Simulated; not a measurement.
The same ligand exchange along the group O, S, Se.

Computed with an electronic-structure code on PBE0-D4/def2-TZVP structures; ΔE is electronic, products minus reactants. CCSD(T)/CBS is the MP2 limit (def2-TZVPP, def2-QZVPP) plus CCSD(T) − MP2 in def2-TZVPP, frozen cores. For Se outer-core shells are correlated without core-valence functions, which leaves a few kJ/mol of doubt a bond. Scalar relativity is left out up to krypton. One conformer a species, not always the lowest.

| reaction | MP2/CBS(def2) (kJ/mol) | CCSD(T)/CBS(def2) (kJ/mol) |
| --- | --- | --- |
| `N[SiH2]O[SiH3]` + `BNC` → `BN(C)[SiH2]N` + `O[SiH3]` | 76 | 78 |
| `N[SiH2]S[SiH3]` + `BNC` → `BN(C)[SiH2]N` + `[SiH3]S` | 28 | 25 |
| `N[SiH2][Se][SiH3]` + `BNC` → `BN(C)[SiH2]N` + `[SiH3][SeH]` | 34 | 30 |

Largest T1 diagnostic: 0.012, for `BNC`.

Wall-clock times of runs on species here: CCSD(T)/def2-TZVPP single point (8 runs), 5.5 s to 3.9 min each. They ran on 2 to 4 threads of Arm Neoverse V1 or Arm Neoverse V2 (where recorded). Some shared hosts; development build.
